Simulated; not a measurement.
Results of a calculation; reference values are marked as such.
All-electron atom: Db4+ in [Rn] 5f14 6d1.

Level of theory: scalar-relativistic Kohn-Sham, PBEsol, spin-polarised, spherical densities, point nucleus; open shells are filled with parallel spins first (spin-orbit coupling, left out, can overturn this in heavy ions) (a radial shooting solver on a logarithmic mesh with Libxc functionals).

Energy parts (hartree):
total: -39507.6536
kinetic: 50206.4434
electron-nucleus: -103323.7122
Hartree: 14203.8820
exchange-correlation: -594.2669

Orbitals (lengths in bohr, moments of r in powers of bohr):
orbital,occ.,eigenvalue (hartree),<r^4>,<r>
1s down,1,-5966.844,9.188e-08,0.01100
1s up,1,-5966.844,9.188e-08,0.01100
2s up,1,-1178.820,0.00001170,0.04619
2s down,1,-1178.819,0.00001170,0.04619
2p up,3,-920.0466,0.00001276,0.04521
2p down,3,-920.0458,0.00001276,0.04521
3s up,1,-310.8110,0.0004138,0.1199
3s down,1,-310.8108,0.0004138,0.1199
3p up,3,-241.1448,0.0005660,0.1279
3p down,3,-241.1445,0.0005660,0.1279
3d up,5,-193.7493,0.0004480,0.1173
3d down,5,-193.7487,0.0004480,0.1173
4s up,1,-86.28532,0.007878,0.2567
4s down,1,-86.28464,0.007878,0.2567
4p up,3,-63.71958,0.01206,0.2836
4p down,3,-63.71895,0.01206,0.2836
4d up,5,-45.66029,0.01470,0.2928
4d down,5,-45.65953,0.01470,0.2928
4f up,7,-27.99457,0.01414,0.2806
4f down,7,-27.99389,0.01414,0.2806
5s up,1,-21.81299,0.1215,0.5141
5s down,1,-21.81139,0.1215,0.5142
5p up,3,-14.46722,0.2153,0.5894
5p down,3,-14.46591,0.2153,0.5895
5d up,5,-8.12023,0.3976,0.6748
5d down,5,-8.11890,0.3970,0.6747
6s up,1,-4.57089,2.623,1.104
6s down,1,-4.56045,2.596,1.102
6p up,3,-2.80323,6.706,1.385
6p down,3,-2.78124,6.605,1.380
5f up,7,-2.32594,1.667,0.8933
5f down,7,-2.32039,1.631,0.8903
6d up,1,-1.41588,28.10,1.947
7s up,0,-1.40243,65.96,2.492
6d down,0,-1.38181,27.98,1.943
7s down,0,-1.36795,66.08,2.495
7p up,0,-1.00443,166.5,3.146
6f up,0,-0.61663,330.3,3.641

The highest occupied level is 6d up at -38.528 eV. For comparison, the ionisation energy in NIST's Atomic Spectra Database is 43 eV (theoretical). In exact Kohn-Sham theory the highest level is minus the ionisation energy, but local and semilocal functionals leave it too shallow, through self-interaction and a potential that decays too fast; potentials with the right tail come closer. Summed over all electrons, <r^2> = 44.42 bohr^2, which gives a Langevin (diamagnetic) susceptibility term of -35.2 x 10^-6 cm^3/mol. The density falls to 0.001 e/bohr^3 at r = 3.25 bohr.

Time and hardware: the calculation behind this took 0.48 s of wall time on one thread (processor not recorded).
